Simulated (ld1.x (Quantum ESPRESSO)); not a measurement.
# Pseudopotential generation for Tm: TM, PBE, scalar-relativistic.

Input for ld1.x (Quantum ESPRESSO) 7.5:

```
&input
   title='Tm', zed=69., rel=1, dft='PBE', iswitch=3,
   config='[Xe] 4f12 5d1 6s2 6p0',
   nld=4, rlderiv=3.70, eminld=-6.0, emaxld=5.0, deld=0.02
 /
 &inputp
   pseudotype=2, tm=.true., lloc=-1, rcloc=1.85,
   nlcc=.true., rcore=0.65,
   file_pseudopw='Tm.UPF', file_wfcaegen='ae.wfc', file_wfcncgen='nc.wfc', file_beta='beta', file_chi='chi'
 /
4
5S  1  0   2.00   0.00  1.40  1.40  0.0
5P  2  1   6.00   0.00  1.85  1.85  0.0
5D  3  2   1.00   0.00  3.40  3.40  0.0
4F  4  3  12.00   0.00  0.60  0.60  0.0
 &test
   configts(1)='4f12 5s2 5p6 5d1 6s2 6p0'
 /
```

Command:

```bash
ld1.x < Tm.in > Tm.out
```

Output (shortened: banner, matrices, multipoles, cross overlaps and the repeated all-electron block are left out):

```
[... start of the log left out ...]
     s(6P/6P) =  1.000000  <r> =   5.4597  <r2> =   34.6531  r(max) =   4.3859

     ------------------------ End of All-electron run ------------------------

     --------------------- Generating NC pseudopotential ---------------------

      Generating local potential from pseudized AE potential:
      Matching radius rcloc =   1.8500

      Local pseudo, rcloc= 1.851 Estimated cut-off energy=     7.32 Ry

      Computing core charge for nlcc:

       r > 0.66 : true rho core
       r < 0.66 : rho core = a sin(br)/r    a=  75.58  b=   3.90

      Integrated core pseudo-charge :  20.08

      Wfc   5S  rcut= 1.406  Using Troullier-Martins method

      Wfc   5P  rcut= 1.851  Using Troullier-Martins method

      Wfc   5D  rcut= 3.373  Using Troullier-Martins method

      Wfc   4F  rcut= 0.601  Using Troullier-Martins method

     ------------------- End of pseudopotential generation -------------------

     Computing logarithmic derivative in   3.70493

 %%%%%%%%%%%%%%%%%%%%%%%%%%%%%%%%%%%%%%%%%%%%%%%%%%%%%%%%%%%%%%%%%%%%%%%%%%%%%%
     Error in routine run_pseudo (1):
     Errors in PS-KS equation
 %%%%%%%%%%%%%%%%%%%%%%%%%%%%%%%%%%%%%%%%%%%%%%%%%%%%%%%%%%%%%%%%%%%%%%%%%%%%%%

     stopping ...
```

The run stopped because the pseudo-atom solver did not find the valence states with the expected number of nodes, which is the usual sign of a ghost state.

The run took about 0.51 s on one core of a shared server CPU.
